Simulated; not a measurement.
Reaction (formal exchange of groups at the Si–Si bond): `C[Si@H](N)[Si@@H](N)F` + `[AlH2][Cl]` → `C[SiH](N)[AlH][Cl]` + `N[SiH2]F`

Calculated with an electronic-structure code (gas phase, PBE0-D4/def2-TZVP geometries, no zero-point term in ΔE). CCSD(T)/CBS is the MP2 limit (def2-TZVPP, def2-QZVPP) plus CCSD(T) − MP2 in def2-TZVPP, frozen cores. This one scheme is used for every species. DFT in def2-TZVPP. B3LYP here is the variant with VWN-RPA as its local correlation; programs differ in this. Each species was taken in one conformer, which may not be the lowest.

| species | B3LYP-D4 energy (Eh) |
| --- | --- |
| `C[Si@H](N)[Si@@H](N)F` | -832.19870 |
| `[AlH2][Cl]` | -703.94868 |
| `C[SiH](N)[AlH][Cl]` | -1089.44679 |
| `N[SiH2]F` | -446.70264 |

Question: Work out ΔE.

Answer: ΔE = (-1089.44679) + (-446.70264) − (-832.19870) − (-703.94868) = -0.00205 Eh = -5.4 kJ/mol. CCSD(T)/CBS gives -9.4 kJ/mol.

Largest T1 diagnostic among the species: 0.011.

The D4 term adds +6.1 kJ/mol with B3LYP and +3.5 kJ/mol with PBE0; it sums over pairs of atoms, weighted by their polarisabilities, and B3LYP, whose exchange is more repulsive, gets the larger term. In def2-TZVPP, CCSD(T) changes the Hartree–Fock value by +3.9 kJ/mol (the triples alone add +0.7 kJ/mol) and MP2 changes it by +4.4 kJ/mol.

Wall times of runs on species here (4 to 15 atoms): PBE0-D4/def2-TZVPP single point (4 runs), 0.5 to 4.2 s each on 2 to 4 threads, plus one NVIDIA H100 GPU for one of the runs; PBE0-D4/def2-TZVP vibrational analysis (2 runs), 2.9 to 43 s each on 2 to 4 threads. They ran on AMD EPYC 7R13 or Arm Neoverse V1 (where recorded). Some hosts and some GPUs were shared with other jobs. The program was a development build.
